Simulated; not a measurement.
The numbers below are computed, except where a source is named.
The americium ion Am+, 94 electrons, occupied as [Rn] 5f7 7s1. Level of theory: scalar-relativistic Kohn-Sham, r2SCAN, spin-polarised, spherical densities, finite nucleus; open shells are filled with parallel spins first (spin-orbit coupling, left out, can overturn this in heavy ions); meta-GGA in the generalised Kohn-Sham scheme; Fermi nuclear charge, rms radius 5.9048 fm (a radial shooting solver on a logarithmic mesh with Libxc functionals).

Normalised radial functions P(r) = r R(r), r in bohr:

| r | 5d down | 6s up |
|---|---|---|
| 0.003027 | 0.0006 | 0.1275 |
| 0.004891 | 0.0020 | 0.1373 |
| 0.007905 | 0.0070 | 0.1141 |
| 0.01267 | 0.0229 | 0.0346 |
| 0.02048 | 0.0701 | -0.1029 |
| 0.03283 | 0.1842 | -0.2034 |
| 0.05306 | 0.3865 | -0.0795 |
| 0.08507 | 0.5121 | 0.2355 |
| 0.1375 | 0.1337 | 0.1352 |
| 0.2222 | -0.6379 | -0.3845 |
| 0.3562 | -0.3479 | 0.0964 |
| 0.5756 | 1.0101 | 0.5118 |
| 0.9229 | 1.1276 | -0.6294 |
| 1.491 | 0.3467 | -0.9414 |
| 2.391 | 0.0337 | -0.2946 |
| 3.864 | 0.0006 | -0.0221 |
| 6.245 | 0.0000 | -0.0003 |
| 10.01 | 0.0000 | 0.0000 |

5d down: eigenvalue -115.81 eV, 2 radial nodes at r = 0.149, 0.405 bohr, <r> = 0.823 bohr, 90 % of the charge inside 1.20 bohr. 6s up: eigenvalue -59.613 eV, 5 radial nodes at r = 0.0145, 0.0601, 0.155, 0.339, 0.734 bohr, <r> = 1.39 bohr, 90 % of the charge inside 1.97 bohr.

The calculation behind this needed 0.41 s of wall time on one thread (processor not recorded).
